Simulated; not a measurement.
Values are calculated unless marked as measured or tabulated.
The plutonium ion Pu51+, 43 electrons, occupied as [Kr] 4d7. Level of theory: scalar-relativistic Kohn-Sham, PBEsol, spin-polarised, spherical densities, finite nucleus; open shells are filled with parallel spins first (spin-orbit coupling, left out, can overturn this in heavy ions); Fermi nuclear charge, rms radius 5.8948 fm (a radial shooting solver on a logarithmic mesh with Libxc functionals).

Unscreened Slater integrals over Kohn-Sham orbitals (eV). They are taken over the spin-up orbitals. Empty in this configuration: 5s.

F0(4d,4d): 80.479
F2(4d,4d): 40.904
F4(4d,4d): 27.893
F0(4d,4p): 80.193
F2(4d,4p): 40.925
G1(4d,4p): 50.756
G3(4d,4p): 32.576
F0(4d,4s): 82.261
G2(4d,4s): 40.933
F0(4d,5s): 57.413
G2(4d,5s): 6.7588
F0(4p,4p): 80.159
F2(4p,4p): 41.582
F0(4p,4s): 82.158
G1(4p,4s): 54.886
F0(4p,5s): 57.367
G1(4p,5s): 6.0478
F0(4s,4s): 84.419
F0(4s,5s): 58.038
G0(4s,5s): 4.4340
F0(5s,5s): 48.627

Derived for the open shells (J is the average intra-shell exchange parameter used in DFT+U). 4d: Racah B = F2/49 - 5 F4/441 = 0.5185 eV, C = 35 F4/441 = 2.214 eV, C/B = 4.27, F4/F2 = 0.682, J = (F2 + F4)/14 = 4.914 eV.

Time and hardware: the calculation behind this took 0.18 s of wall time on one thread (processor not recorded).
